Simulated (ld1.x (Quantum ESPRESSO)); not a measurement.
## Pseudopotential generation for americium (Am): TM, PW91, scalar-relativistic.

The input file (ld1.x (Quantum ESPRESSO) 7.5):

```
&input
   title='Am', zed=95., rel=1, dft='PW91', iswitch=3,
   config='[Rn] 5f7 6d0 7s1 7p0',
   nld=4, rlderiv=2.90, eminld=-11.0, emaxld=5.0, deld=0.04
 /
 &inputp
   pseudotype=2, tm=.true., lloc=1,
   nlcc=.true.,
   file_pseudopw='Am.UPF', file_wfcaegen='ae.wfc', file_wfcncgen='nc.wfc', file_beta='beta', file_chi='chi'
 /
4
6S  1  0   2.00   0.00  0.70  0.70  0.0
5D  3  2  10.00   0.00  1.35  1.35  0.0
5F  4  3   7.00   0.00  1.00  1.00  0.0
6P  2  1   6.00   0.00  2.65  2.65  0.0
 &test
   configts(1)='5d10 5f7 6s2 6p6 6d0 7s1 7p0'
 /
```

Command:

```bash
ld1.x < Am.in > Am.out
```

Resulting log (shortened: banner, matrices, multipoles, cross overlaps and the repeated all-electron block are left out):

```
[... start of the log left out ...]
     Computing the partial wave expansion
     R is outside the sphere for l=    0 j= 0.00
       no projector for channel:   1
     R is outside the sphere for l=    2 j= 0.00
     R is outside the sphere for l=    3 j= 0.00

     ---------------------- Testing the pseudopotential ----------------------

     Am
     scalar relativistic calculation

     atomic number is 95.00   valence charge is 27.00
     dft =PW91   lsd =0 sic =0 latt =0  beta=0.20 tr2=1.0E-14
     mesh =1293 r(mesh) =  99.09937 xmin = -7.00 dx = 0.01250

     n l     nl             e AE (Ry)        e PS (Ry)    De AE-PS (Ry)
     3 2     5D   1(10.00)       -8.63398       -0.89385       -7.74013  !
     4 3     5F   1( 7.00)       -0.65102       -0.00158       -0.64943  !
     1 0     6S   1( 2.00)       -4.20657       -4.20657        0.00000
     2 1     6P   1( 6.00)       -2.15031       -0.00000       -2.15031  !
     4 2     6D   1( 0.00)       -0.49795       -0.49795        0.00000
     2 0     7S   1( 1.00)       -0.66612       -0.54727       -0.11885  !
     3 1     7P   1( 0.00)       -0.37576       -0.37576        0.00000

     eps = 8.2E-01  iter =201

     Etot =  -60785.121140 Ry,  -30392.560570 Ha, -827023.704673 eV
     Etotps =   -97.736879 Ry,     -48.868440 Ha,   -1329.777988 eV

     Ekin =     145.672452 Ry,      72.836226 Ha,    1981.974678 eV
     Encl =    -195.887771 Ry,     -97.943885 Ha,   -2665.188892 eV
     Ehrt =      22.408626 Ry,      11.204313 Ha,     304.884885 eV
     Ecxc =     -69.930187 Ry,     -34.965093 Ha,    -951.448659 eV
     (Ecc =     -58.503803 Ry,     -29.251901 Ha,    -795.984783 eV)

     ---------------------- End of pseudopotential test ----------------------
```

The run took about 3.6 s on one core of a shared server CPU.
